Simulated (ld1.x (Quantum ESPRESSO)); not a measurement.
## Configuration tests for Ti (TM)

titanium (Ti), norm-conserving Troullier–Martins (Kleinman–Bylander form), made with ld1.x (Quantum ESPRESSO) 7.5 (PBE, scalar-relativistic). Core [Ar], reference 3d2 4s2 4p0. Waves: 4s (bound): rc 3.05 bohr; 4p (bound, empty): rc 3.75 bohr; 3d (bound): rc 2.00 bohr. Local part: all-electron potential smoothed inside 3.70 bohr (lloc = -1). Core correction: a·sin(br)/r model core, default radius (core density twice the valence density).

Energies are relative to the spin-unpolarised reference configuration 3d2 4s2 4p0; without spin polarisation the order of configurations can differ from experiment.

```json
{"valence configuration": "3d2 4s1 4p0", "charge": "+1", "ΔE all-electron (eV)": "7.347", "error AE − PS (meV)": "-4.4"}
{"valence configuration": "3d2 4s0 4p0", "charge": "+2", "ΔE all-electron (eV)": "20.919", "error AE − PS (meV)": "-35"}
{"valence configuration": "3d1 4s0 4p0", "charge": "+3", "ΔE all-electron (eV)": "47.867", "error AE − PS (meV)": "-406"}
{"valence configuration": "3d2.5 4s1.5 4p0", "charge": "0", "ΔE all-electron (eV)": "0.353", "error AE − PS (meV)": "-42"}
{"valence configuration": "3d3 4s1 4p0", "charge": "0", "ΔE all-electron (eV)": "1.106", "error AE − PS (meV)": "-141"}
{"valence configuration": "3d2 4s0 4p2", "charge": "0", "ΔE all-electron (eV)": "6.288", "error AE − PS (meV)": "-7.5"}
{"valence configuration": "3d2 4s1 4p1", "charge": "0", "ΔE all-electron (eV)": "3.076", "error AE − PS (meV)": "-1.8"}
```

Levels in the configuration 3d2.5 4s1.5 4p0:

```json
{"level": "3d", "all-electron (eV)": "-2.886", "pseudo (eV)": "-2.761"}
{"level": "4s", "all-electron (eV)": "-4.042", "pseudo (eV)": "-4.070"}
```

The calculation behind this took 1.1 s of wall time on one thread (processor not recorded).
